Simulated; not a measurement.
The arsenic ion As4+, configuration [Ar] 3d9 4s1 4d1 (not the ground configuration). Calculated with a radial shooting solver on a logarithmic mesh with Libxc functionals: Dirac Kohn-Sham, PBE, spin-unpolarised, spherical densities, point nucleus; open shells fill j = l - 1/2 first.

Normalised radial functions P(r) = r R(r) (large component), r in bohr:

r,3p1/2,3p3/2,4p1/2
0.006744,0.0216,0.0171,0.0077
0.01014,0.0431,0.0363,0.0153
0.01525,0.0850,0.0749,0.0301
0.02275,0.1606,0.1465,0.0569
0.03421,0.2910,0.2725,0.1031
0.05145,0.4808,0.4599,0.1699
0.07737,0.6820,0.6654,0.2395
0.1154,0.7396,0.7381,0.2550
0.1736,0.4137,0.4375,0.1292
0.261,-0.3812,-0.3387,-0.1601
0.3925,-1.2040,-1.1715,-0.4110
0.5903,-1.3457,-1.3462,-0.2792
0.8806,-0.8047,-0.8246,0.2630
1.324,-0.2411,-0.2544,0.7809
1.991,-0.0292,-0.0321,0.7548
2.995,-0.0010,-0.0011,0.3176
4.468,0.0000,0.0000,0.0490
6.719,0.0000,0.0000,0.0016

3p1/2: eigenvalue -203.03 eV, 1 radial node at r = 0.219 bohr, <r> = 0.601 bohr, 90 % of the charge inside 0.919 bohr. 3p3/2: eigenvalue -197.87 eV, 1 radial node at r = 0.223 bohr, <r> = 0.611 bohr, 90 % of the charge inside 0.934 bohr. 4p1/2 (empty): eigenvalue -49.999 eV, 2 radial nodes at r = 0.212, 0.742 bohr, <r> = 1.79 bohr, 90 % of the charge inside 2.62 bohr.

The run behind this took 0.13 s of wall time on one thread (processor not recorded).
